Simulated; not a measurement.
Reactions of `CN[SiH](Cl)Cl`.

Program: an electronic-structure code. Geometries: PBE0-D4/def2-TZVP. ΔE: electronic, gas phase. CCSD(T)/CBS is the MP2 limit (def2-TZVPP, def2-QZVPP) plus CCSD(T) − MP2 in def2-TZVPP, frozen cores. This one scheme is used for every species, atoms too. No spin–orbit coupling; open shells (•) take unrestricted orbitals. Spin–orbit coupling would lower the free atoms: a little for Cl. Elements past krypton have def2 core potentials. Bonds to Sn are less sure, by a few kJ/mol each and by 10 to 20 or more in all where they break to atoms, as the def2 sets lack core-valence functions. Each species was taken in one conformer, which may not be the lowest.

Order these by ΔE at CCSD(T)/CBS, lowest first. (Estimate.)
A. `CN[SiH](Cl)Cl` + H₂ → `Cl[SiH2]Cl` + CH₃NH₂
B. `CN[SiH](Cl)Cl` → `C[Si](N)(Cl)Cl`
C. `CN[SiH](Cl)Cl` → `[CH2]` (triplet) + `N[SiH](Cl)Cl`
D. `CN[SiH](Cl)Cl` → `NC[SiH](Cl)Cl`
E. `CN[SiH](Cl)Cl` → Cl• + `CN[SiH]Cl`•
F. `CN[SiH](Cl)Cl` → `Cl[SiH2]Cl` + `C=N`
G. `CN[SiH](Cl)Cl` + CH₃SH → `CS[SiH](Cl)Cl` + CH₃NH₂
H. `CN[SiH](Cl)Cl` + `C[NH][SnH2][F]` → `CN[Si](Cl)(Cl)NC` + `[F][SnH3]`

B (-93.3 kJ/mol), H (-65.3 kJ/mol), G (+5.4 kJ/mol), A (+54.5 kJ/mol), D (+71.9 kJ/mol), F (+195.7 kJ/mol), C (+398.1 kJ/mol), E (+484.5 kJ/mol).

Largest T1 diagnostic: 0.014, for `CN[SiH]Cl`•.

Wall-clock times of runs on species here: PBE0-D4/def2-TZVP vibrational analysis (14 runs), 0.15 s to 8.4 min each. They ran on 2 to 4 threads of various AMD EPYC, Arm Neoverse and Intel Xeon processors (where recorded), plus one NVIDIA H100 GPU for one of the runs. Some shared hosts and GPUs; development build.
